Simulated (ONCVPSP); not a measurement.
## Building the ONCV potential for Eu (PBE, scalar-relativistic).

Eu (Z = 63), optimised norm-conserving Vanderbilt (ONCV), made with ONCVPSP 4.0.1 (PBE, scalar-relativistic). Core [Kr] 4d10 4f7, reference 5s2 5p6 5d0.5 6s1.5. Waves: 5s+6s: rc 2.05 bohr, ncon 4, nbas 7, qcut 6.5 1/bohr, 2 projectors; 5p: rc 2.35 bohr, ncon 3, nbas 6, qcut 5.5 1/bohr, 2 projectors, debl 1.2 Ha; 5d: rc 3.15 bohr, ncon 4, nbas 9, qcut 5.5 1/bohr, 2 projectors, debl 2.2 Ha. Local part: polynomial inside 2.05 bohr (lpopt 5, dvloc0 4 Ha). Core correction: polynomial model core, fcfact 0.45.

All-electron outer shells of the reference configuration (PBE, scalar-relativistic, ld1.x):

```
shell  level (eV)  outermost node (bohr)  outermost maximum (bohr)
   5s      -44.07                   0.67                      1.23
   5p      -23.22                   0.72                      1.41
   6s       -3.43                   1.67                      3.65
   4f       -2.17                      –                      0.60
   5d       -1.26                   0.82                      2.19
```

(1) Does the generator finish with these settings?

Answers

(1) No. ONCVPSP 4.0.1 stopped with "sratom123: lschfb convergence ERROR n,l,iter= 4 3 4": the all-electron bound-state solver failed for one shell.

Cost: the ONCVPSP run behind this lasted 0.09 s of wall time on one thread (processor not recorded).
